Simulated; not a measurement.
C₂H₅Si, charge +1, singlet, at a GFN2-xTB geometry (a state made from the parent by changing its charge). Base run: the program with CAM-B3LYP/STO-3G.

The input:
Input:
```yaml
crystal:
  periodic: [false, false, false]
  atoms:
    - {symbol: C, position_ang: [1.81682195, -0.10454548, 0.18698269]}
    - {symbol: Si, position_ang: [0.09157273, -0.00740598, 0.00564795]}
    - {symbol: C, position_ang: [-1.75334357, 0.10492097, -0.17445794]}
    - {symbol: H, position_ang: [2.28077069, -0.81557719, 0.85973539]}
    - {symbol: H, position_ang: [2.48707962, 0.52866294, -0.38161051]}
    - {symbol: H, position_ang: [-2.06899649, 1.14429443, -0.33153157]}
    - {symbol: H, position_ang: [-2.10498145, -0.49009214, -1.02813856]}
    - {symbol: H, position_ang: [-2.25676100, -0.26585735, 0.72732560]}
basis:
  gaussian:
    orbitals: STO-3G
hamiltonian:
  xc: cam_b3lyp
total_charge: 1
```

The base run was repeated with changes; each row names its change, and settings that it needs were set with it.

```tsv
change	basis functions	E (Eh)
base	24	-363.99801
basis = 3-21G	41	-366.32230
basis = pcseg-0	41	-367.73799
basis = 6-31G*	59	-368.26072
basis = 6-31+G*	71	-368.26293
basis = cc-pV(D+d)Z	76	-368.28138
basis = 6-311G**	93	-368.30927
basis = def2-TZVPD	162	-368.32070
basis = pcseg-2	164	-368.32877
basis = cc-pVTZ	164	-368.32303
basis = def2-TZVPP	174	-368.32242
basis = aug-cc-pVTZ	257	-368.32417
basis = cc-pVQZ	319	-368.33295
```

Totals compare only among sets that treat the same electrons; sets with core potentials leave the core out.
